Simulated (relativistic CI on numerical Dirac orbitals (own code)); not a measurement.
Method of calculation: Dirac-Coulomb-Breit CI, orbitals from a KLI potential per configuration, model QED (radiative potential, 1s self-energy scaled to tabulated hydrogen-like ionisation energies), unscaled Slater integrals (own radial code, finite nucleus).

The strongest absorption lines from the ground level of an ion, among the configurations computed and to levels below about 262 eV (vacuum wavelength in Å, gf): 47.782 (2.9), 64.151 (2.2), 64.547 (3.3), 64.947 (2.6), 65.058 (3.2), 67.283 (35), 67.372 (17), 67.767 (23).

(1) Which ion is it?
A. No25+
B. Cf23+
C. Cf21+
D. Cf19+

Results:

(1) C. Cf21+ has 77 electrons and the ground level 5s²5p⁶5d⁹ ²D5/2; the strongest line goes to 5s²5p⁶5d⁸5f ²F°7/2. The pattern of lines fixes the number of electrons, and along that sequence the line energies rise steadily with the charge (about as its square where n changes within one kind of shell, about linearly where n is kept but much faster in heavy ions where fine structure, which grows about as Z⁴, sets the gap, and irregularly where shells cross), which fixes Z. Configurations outside the model, such as inner-shell arrays, can give stronger lines. At this charge energies of transitions that change n are usually good to better than 1 %, and those within a shell (Δn = 0) to a few per cent.

LS names give the leading component of a level, which can be under half, so a name can repeat, a term be missing and a line seem to break the LS rules.

Time and hardware: the calculation behind this took 2.2 s (wall time) on one thread of Intel Xeon 6975P-C (Granite Rapids). The host was shared with other jobs, which can slow a run.
